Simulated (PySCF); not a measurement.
Radial density of At⁺ (astatine, charge +1)

wB97X-V, [Xe] 4f14 5d10 6s1 6p5, 6s spin antiparallel (an excited configuration). Computed with PySCF 2.14 in x2c-TZVPPall, with the spin-free X2C one-electron Hamiltonian (Gaussian nucleus).

```
r (bohr)  4πr²ρ (e/bohr)  4πr²(ρα − ρβ)
  0.0120           119.6        -0.0015
  0.0202           105.5         0.0084
  0.0340           143.4        -0.0056
  0.0573           153.6        -0.0066
  0.0963           132.5        -0.0055
   0.162           136.0        -0.0034
   0.273           95.07        -0.0370
   0.458           71.36        -0.0243
   0.771           29.79         0.0252
    1.30           11.83        -0.3392
    2.18           3.918         0.0076
    3.67          0.6675         0.1100
    6.17         0.01527         0.0039
```

Densities and radii are taken from the X2C orbitals without a picture-change correction, which distorts them close to the nucleus.

Spin-orbit coupling, absent here, splits the open shell strongly. With the s spin flipped the determinant is a mixture of two multiplicities, not a spectroscopic state.
